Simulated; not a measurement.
Results of a calculation; reference values are marked as such.
Isoelectronic series with 26 electrons, all held in the configuration [Ar] 3d6 4s2, which need not be the ground one along the series. Level of theory: Dirac Kohn-Sham, PBEsol, spin-unpolarised, spherical densities, finite nucleus; open shells fill j = l - 1/2 first; Fermi nuclear charge, rms radius of each element as measured or else 0.836 A^(1/3) + 0.57 fm (a radial shooting solver on a logarithmic mesh with Libxc functionals). Total energies (hartree) and mean radii <r> (bohr):

ion    E (hartree)   4s1/2   3d5/2   3d3/2
Fe     -1271.29310   2.976   1.145   1.138
Cu3+   -1649.57325   1.925  0.7821  0.7787
Ge6+   -2081.83764   1.485  0.6184  0.6155
Br9+   -2568.36523   1.223  0.5169  0.5142
Sr12+  -3109.69080   1.044  0.4460  0.4434
Nb15+  -3706.48887  0.9123  0.3931  0.3904
Ru18+  -4359.54828  0.8108  0.3519  0.3491
Ag21+  -5069.77379  0.7297  0.3187  0.3158
Sn24+  -5838.17422  0.6632  0.2913  0.2884
I27+   -6665.88415  0.6076  0.2684  0.2653
Ba30+   -7554.1662  0.5603  0.2489  0.2457
Pr33+   -8504.4290  0.5195  0.2320  0.2287
Sm36+   -9518.1975  0.4839  0.2173  0.2138
Tb39+  -10597.2848  0.4526  0.2043  0.2008
Er42+  -11743.4946  0.4247  0.1928  0.1891
Lu45+  -12959.0561  0.3997  0.1826  0.1787
W48+   -14246.4315  0.3772  0.1733  0.1693
Ir51+  -15608.2118  0.3567  0.1649  0.1608
Hg54+  -17047.3974  0.3380  0.1573  0.1531
Bi57+  -18567.3977  0.3209  0.1504  0.1460
Rn60+  -20171.7361  0.3050  0.1440  0.1395
Ac63+  -21865.4842  0.2904  0.1382  0.1335
U66+   -23652.3164  0.2767  0.1328  0.1279

Cost: 23 timed runs behind this took 0.06 to 0.09 s of wall time each (median 0.07 s), on one thread (processor not recorded).
